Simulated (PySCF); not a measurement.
Someone meant to run M062X/3-21G run with PySCF on C$_{2}$H$_{6}$BF$_{3}$O, triplet, at the geometry of the source list (a higher spin typed on purpose: for a closed-shell molecule this is an excited state).

PySCF was given this input:
```python
from pyscf import gto, scf, dft

mol = gto.Mole()
mol.atom = '''
    B    -0.844900   -0.569300    1.195100
    F    -0.126400    0.229000    2.011500
    F    -0.594300   -1.876400    1.329600
    F    -2.132100   -0.225400    1.079800
    C     1.113900   -0.680500   -0.549400
    O    -0.215900   -0.204100   -0.369200
    C    -0.346800    1.181800   -0.669800
    H     1.808100   -0.168100    0.122100
    H     1.107400   -1.744700   -0.323000
    H     1.408800   -0.520900   -1.588300
    H    -0.104900    1.340400   -1.722400
    H     0.310000    1.784000   -0.036400
    H    -1.382900    1.454300   -0.479600
'''
mol.basis = '3-21g'
mol.charge = 0
mol.spin = 2
mol.verbose = 4
mol.build()

mf = dft.UKS(mol)
mf.xc = 'm062x'
mf.kernel
print('E =', mf.e_tot)
```

What the program printed (banner, timings and long lists left out):

```
PySCF version 2.14.0

[INPUT] verbose = 4
[INPUT] num. atoms = 13
[INPUT] num. electrons = 58
[INPUT] charge = 0
[INPUT] spin (= nelec alpha-beta = 2S) = 2
[INPUT] symmetry False subgroup None
[INPUT] Mole.unit = angstrom
[INPUT] Symbol           X                Y                Z      unit          X                Y                Z       unit  Magmom
[INPUT]  1 B     -0.844900000000  -0.569300000000   1.195100000000 AA   -1.596629602645  -1.075821082715   2.258411691468 Bohr   0.0
[INPUT]  2 F     -0.126400000000   0.229000000000   2.011500000000 AA   -0.238861382145   0.432747282525   3.801184099563 Bohr   0.0
[INPUT]  3 F     -0.594300000000  -1.876400000000   1.329600000000 AA   -1.123064235829  -3.545882100134   2.512579855222 Bohr   0.0
[INPUT]  4 F     -2.132100000000  -0.225400000000   1.079800000000 AA   -4.029085070185  -0.425944268477   2.040526269305 Bohr   0.0
[INPUT]  5 C      1.113900000000  -0.680500000000  -0.549400000000 AA    2.104965930153  -1.285958627767  -1.038215532836 Bohr   0.0
[INPUT]  6 O     -0.215900000000  -0.204100000000  -0.369200000000 AA   -0.407991870294  -0.385693102024  -0.697686885189 Bohr   0.0
[INPUT]  7 C     -0.346800000000   1.181800000000  -0.669800000000 AA   -0.655357019999   2.233278334011  -1.265738558234 Bohr   0.0
[INPUT]  8 H      1.808100000000  -0.168100000000   0.122100000000 AA    3.416813805826  -0.317662961539   0.230735559809 Bohr   0.0
[INPUT]  9 H      1.107400000000  -1.744700000000  -0.323000000000 AA    2.092682710343  -3.297005169529  -0.610381538235 Bohr   0.0
[INPUT] 10 H      1.408800000000  -0.520900000000  -1.588300000000 AA    2.662246164287  -0.984358338286  -3.001452003647 Bohr   0.0
[INPUT] 11 H     -0.104900000000   1.340400000000  -1.722400000000 AA   -0.198232270467   2.532988897367  -3.254864276951 Bohr   0.0
[INPUT] 12 H      0.310000000000   1.784000000000  -0.036400000000 AA    0.585815098615   3.371271406224  -0.068786030934 Bohr   0.0
[INPUT] 13 H     -1.382900000000   1.454300000000  -0.479600000000 AA   -2.613302257661   2.748228702955  -0.906312649341 Bohr   0.0

nuclear repulsion = 351.375981681705
number of shells = 47
number of NR pGTOs = 123
number of NR cGTOs = 75
basis = 3-21g
ecp = {}
E = 0
```

**Question.** Find the mistake and give the fix.

**Answer.** mf.kernel was named but not called. No SCF is run; the script ends without an error and prints an energy of 0. Mend: mf.kernel().
```diff
 mf.xc = 'm062x'
-mf.kernel
-print('E =', mf.e_tot)
+mf.kernel()
+mf.analyze()
```
The mended run converges to -476.49105 Eh.
